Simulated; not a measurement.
Q: Species: At. Configuration: [Hg] 6p5 (the NIST ground configuration). Calculated with a radial shooting solver on a logarithmic mesh with Libxc functionals: Dirac Kohn-Sham, PBE, spin-unpolarised, spherical densities, finite nucleus; open shells are shared between the two j in proportion to 2j + 1; Fermi nuclear charge, rms radius 5.5391 fm. Some entries of the table are withheld. Estimate them.

| orbital | occ. | eigenvalue (eV) | <r> (bohr) | <1/r> (bohr^-1) |
|---|---|---|---|---|
| 1s1/2 | 2 | -95671.11 | 0.01529 | 107.1 |
| 2s1/2 | 2 | -17328.99 | (1) | 26.67 |
| 2p1/2 | 2 | -16673.67 | 0.05196 | 26.64 |
| 2p3/2 | 4 | -14073.98 | 0.06126 | 20.80 |
| 3s1/2 | 2 | -4227.331 | 0.1653 | 9.767 |
| 3p1/2 | 2 | -3928.422 | 0.1559 | 9.680 |
| 3p3/2 | 4 | -3342.388 | 0.1728 | 8.149 |
| 3d3/2 | 4 | -2852.493 | (2) | 8.051 |
| 3d5/2 | 6 | -2729.244 | (3) | 7.719 |
| 4s1/2 | 2 | -995.3447 | 0.3632 | 4.162 |
| 4p1/2 | 2 | -863.7898 | 0.3633 | 4.054 |
| 4p3/2 | 4 | -717.4480 | 0.3983 | 3.526 |
| 4d3/2 | 4 | (4) | 0.4000 | 3.334 |
| 4d5/2 | 6 | (5) | 0.4110 | 3.218 |
| 4f5/2 | 6 | -197.2499 | 0.4149 | 2.906 |
| 4f7/2 | 8 | -190.7561 | 0.4208 | 2.861 |
| 5s1/2 | 2 | -185.5367 | 0.7897 | 1.769 |
| 5p1/2 | 2 | -138.4966 | 0.8349 | 1.651 |
| 5p3/2 | 4 | -108.7041 | 0.9206 | 1.458 |
| 5d3/2 | 4 | -41.7104 | 1.103 | 1.196 |
| 5d5/2 | 6 | -37.7981 | 1.140 | 1.153 |
| 6s1/2 | 2 | (6) | 1.959 | 0.6640 |
| 6p1/2 | 1.66667 | (7) | 2.375 | (8) |
| 6p3/2 | 3.33333 | (9) | 2.758 | (10) |

A: 
(1) 2s1/2 <r> (bohr): 0.06359
(2) 3d3/2 <r> (bohr): 0.1498
(3) 3d5/2 <r> (bohr): 0.1548
(4) 4d3/2 eigenvalue (eV): -503.4171
(5) 4d5/2 eigenvalue (eV): -476.1233
(6) 6s1/2 eigenvalue (eV): -19.2114
(7) 6p1/2 eigenvalue (eV): -8.8538
(8) 6p1/2 <1/r> (bohr^-1): 0.5430
(9) 6p3/2 eigenvalue (eV): -5.8925
(10) 6p3/2 <1/r> (bohr^-1): 0.4625

Timing: the run behind this took 0.17 s on one thread (processor not recorded).
